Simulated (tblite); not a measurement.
What does the GFN2-xTB structure of InChI=1S/C4H7NSi/c1-2-3-6-4-5/h2-3H,6H2,1H3/b3-2- look like in three dimensions?

```xyz
13
C4H7NSi angstrom
C     -1.5603    0.2050   -0.6602
C     -1.1115    0.4626    0.7349
C      0.0714    0.1412    1.2477
Si     1.4838   -0.7329    0.3687
C      1.8429    0.1692   -1.2312
N      2.0552    0.7189   -2.2139
H     -1.8232    1.1461   -1.1439
H     -2.4537   -0.4201   -0.6544
H     -0.7885   -0.2847   -1.2486
H     -1.8482    0.9627    1.3559
H      0.2506    0.3938    2.2862
H      2.7123   -0.6503    1.1628
H      1.1649   -2.1110   -0.0218
```

Any rigid rotation of these coordinates is as good. Atoms count from 1 in this order. Si4 (SiH2 silicon) is distorted tetrahedral (angles from 105.5° to 113.4°). Of the pairs four or more bonds apart, Si4···H9 is among the closest relative to their van der Waals radii: 2.82 Å, 86 % of the sum of Bondi's values. The C–C distances run from 1.329 Å (C2=C3, drawn double) to 1.488 Å (C1–C2, drawn single), a spread of 0.159 Å.

Bonds between heavy atoms (Å): C1–C2 1.488, C2=C3 1.329, C3–Si4 1.879, Si4–C5 1.871, C5≡N6 1.146.

The geometry is computed with GFN2-xTB (gas phase).

Point group: C1 (no symmetry element, even within 0.4 Å). Its GFN2-xTB frequencies are all real (lowest 44 cm⁻¹). One conformer, not necessarily the lowest (C2–C3–Si4–C5 52°). 3 starts were optimised and ended at 0.00, 0.00 and 0.12 kcal/mol (GFN2-xTB); the lowest of these is shown.

Wall times with 13 atoms in the input: GFN2-xTB harmonic vibrations run, 0.55 s; GFN2-xTB geometry optimisation, 0.97 s. They ran on one thread of Arm Neoverse N1. This isn't a like-for-like benchmark. The hosts were shared with other jobs.
